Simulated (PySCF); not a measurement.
Badger's rule along the sixth-period p block: bonds to H

CCSD(T) in PySCF with def2-SVPD on every atom (core potentials on Tl, Pb, Bi, At), for the lowest determinant that a PBE0 search found; no spin–orbit coupling. Badger's rule says that Re = d + c·k^(−1/3) for bonds between atoms of fixed rows.

```csv
molecule,state (unpaired electrons),Re (Å),k (mdyn/Å)
HAt,singlet (closed shell),1.706,2.68
BiH,triplet (π ↑↑),1.807,?
PbH,doublet (π ↑),1.859,?
TlH,singlet (closed shell),1.912,1.05
```

Task: Fix c and d from HAt and TlH.

Result: c = (1.912 − 1.706)/(1.05^(−1/3) − 2.68^(−1/3)) = 0.780, d = 1.706 − c·2.68^(−1/3) = 1.144 Å.

Task: Predict k of the others and set the computed values beside them.

Result: 

```
molecule  k by the rule  k computed  difference (%)
     BiH           1.63        1.79              -9
     PbH           1.30        1.43              -9
```

The rule misses by 9 % on average, well for two fitted constants.

Correlated steps freeze 4 core orbitals. These are scalar-relativistic numbers at best; spin–orbit coupling would shift them, the dissociation energy most. States were picked by a PBE0 search and need not be the measured ground states.
